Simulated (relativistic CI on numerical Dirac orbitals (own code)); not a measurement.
## What each ingredient does to the levels of Lv72+

Base calculation: Dirac-Coulomb-Breit CI, KLI orbitals optimised for each configuration, a model potential for QED, unscaled Slater integrals.

Configuration list (outside the closed core [Ar] 3d10): 4s2 4p6 4d8, 4s2 4p6 4d7 4f, 4s2 4p5 4d9, 4s2 4p5 4d8 4f, 4s 4p6 4d9, 4s 4p6 4d8 4f, 4s2 4p6 4d7 5s, 4s2 4p6 4d6 4f 5s, 4s2 4p6 4d7 5p, 4s2 4p5 4d8 5s, 4s2 4p6 4d6 5s 5p, 4s2 4p6 4d7 5f, 4p6 4d9 4f, 4s2 4p6 4d7 6p, 4s 4p6 4d8 5p, 4p6 4d9 5p, 4p6 4d10, 4p5 4d10 4f, 4p6 4d9 5s, 4p5 4d10 5s, 4p5 4d9 4f 5s. Double excitations out of closed p, d and f shells are left out; levels of such configurations are missing from the list, as are those of other unlisted configurations, and high levels can miss mixing partners.

Variants: (1) P86 correlation estimate; (2) QED terms removed; (3) Breit term removed. Shifts of the energy above 4s2 4p6 4d8 3F_4, in eV, for the lowest level and the first level of each name with at least 55 % of one term (blank where a level changes its place among those of its configuration and J or its character, or is not in the variant):

| Level | Base | Δ(1) | Δ(2) | Δ(3) |
| --- | --- | --- | --- | --- |
| 4s2 4p6 4d8 3F_4 | 0.000 | 0.000 | 0.000 | 0.000 |
| 4s2 4p6 4d8 1S_0 | 24.220 | -0.003 | -0.003 | -0.912 |
| 4s2 4p6 4d8 3F_3 | 180.018 | -0.002 | -0.294 | +2.419 |
| 4s2 4p6 4d8 1G_4 | 190.917 | -0.002 | -0.294 | +2.781 |
| 4s2 4p6 4d8 3P_1 | 191.050 | -0.002 | -0.294 | +1.925 |
| 4s2 4p6 4d8 3F_2 | 365.888 | -0.004 | -0.588 | +4.908 |
| 4s2 4p6 4d8 3P_0 | 384.871 | -0.004 | -0.588 | +4.356 |
| 4s2 4p6 4d7 4f 3D°_1 | 404.106 | +2.537 | +0.496 | +1.005 |
| 4s2 4p6 4d7 4f 3P°_0 | 412.634 | +2.543 | +0.492 | +0.387 |
| 4s2 4p5 4d9 3F°_4 | 541.134 | +0.511 | +1.678 | +3.801 |
| 4s2 4p6 4d7 4f 5D°_0 | 577.702 | +2.537 | +0.203 | +3.589 |

At this charge energies of transitions that change n are usually good to better than 1 %, and those within a shell (Δn = 0) to a few per cent.

Ionisation energy from the two ground configurations alone: base 5582.07 eV; P86 correlation estimate 5584.54 eV; Breit term removed 5586.99 eV.

LS names give the leading component of a level, which can be under half, so a name can repeat, a term be missing and a line seem to break the LS rules.

Time and hardware: 4 timed runs behind this needed 1.5 to 2.6 s of wall time each, on one thread of Arm Neoverse V2. The hosts were shared, so the times are rough.
